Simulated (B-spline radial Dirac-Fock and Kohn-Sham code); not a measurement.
# Scattering functions of Fm⁵⁷⁺

System: fermium as Fm⁵⁷⁺, 1s2 2s2 2p6 3s2 3p6 3d10 4s2 4p6 4d7.

Input of the calculation (task.json; shells as n, l, electrons):

```json
{"items": [{
  "Z": 100,
  "q": 57,
  "cfg": [[1, 0, 2], [2, 0, 2], [2, 1, 6], [3, 0, 2], [3, 1, 6], [3, 2, 10], [4, 0, 2], [4, 1, 6], [4, 2, 7]],
  "A": 257,
  "rrms": 5.8852,
  "do": ["scatter"],
  "s": [0.0, 0.05, 0.1, 0.15, 0.2, 0.25, 0.3, 0.35, 0.4, 0.45, 0.5, 0.6, 0.7, 0.8, 0.9, 1.0, 1.1, 1.2, 1.4, 1.6, 1.8, 2.0, 2.5, 3.0, 3.5, 4.0, 5.0, 6.0],
  "pz": [0, 0.1, 0.2, 0.3, 0.4, 0.5, 0.6, 0.8, 1.0, 1.2, 1.4, 1.6, 1.8, 2.0, 2.5, 3.0, 4.0, 5.0, 7.0, 10.0, 15.0, 20.0, 30.0, 40.0, 60.0, 100.0],
  "hv_scatter": [1000, 5000, 8047.8, 10000, 17479.3, 50000, 200000, 1000000]
}]}
```

Launch: `python xray_run.py task.json out`

Model: Dirac-Fock orbitals of the configuration average with a finite nucleus. Program: a B-spline atomic structure program. f₀ is the Fourier transform of the spherical electron density, S the Waller-Hartree incoherent function, and s = sin θ/λ. The electron scattering factor follows from the Mott-Bethe formula f_e = 0.023934 Å⁻¹·(Z − f₀)/s².

| s (Å⁻¹) | f₀ | S | f_e (Å) |
| --- | --- | --- | --- |
| 0 | 43.000 | 0.000 | – |
| 0.05 | 42.970 | 0.026 | 545.987 |
| 0.1 | 42.878 | 0.104 | 136.715 |
| 0.15 | 42.727 | 0.232 | 60.923 |
| 0.2 | 42.517 | 0.410 | 34.395 |
| 0.25 | 42.249 | 0.635 | 22.115 |
| 0.3 | 41.926 | 0.906 | 15.444 |
| 0.35 | 41.549 | 1.219 | 11.420 |
| 0.4 | 41.120 | 1.571 | 8.808 |
| 0.45 | 40.644 | 1.958 | 7.015 |
| 0.5 | 40.122 | 2.378 | 5.733 |
| 0.6 | 38.955 | 3.298 | 4.058 |
| 0.7 | 37.650 | 4.302 | 3.045 |
| 0.8 | 36.236 | 5.360 | 2.385 |
| 0.9 | 34.744 | 6.447 | 1.928 |
| 1 | 33.206 | 7.542 | 1.599 |
| 1.1 | 31.650 | 8.628 | 1.352 |
| 1.2 | 30.102 | 9.694 | 1.162 |
| 1.4 | 27.122 | 11.738 | 0.890 |
| 1.6 | 24.408 | 13.654 | 0.707 |
| 1.8 | 22.036 | 15.445 | 0.576 |
| 2 | 20.029 | 17.120 | 0.479 |
| 2.5 | 16.387 | 20.809 | 0.320 |
| 3 | 13.988 | 23.766 | 0.229 |
| 3.5 | 12.080 | 26.099 | 0.172 |
| 4 | 10.361 | 28.007 | 0.134 |
| 5 | 7.562 | 31.064 | 0.088 |
| 6 | 5.874 | 33.423 | 0.063 |

f₀ starts at the number of electrons, 43, and has fallen to half at s ≈ 1.85 Å⁻¹. The sum of ⟨r²⟩ over the electrons is 1.653 bohr². For an ion f_e diverges as s goes to zero, because of the net charge.
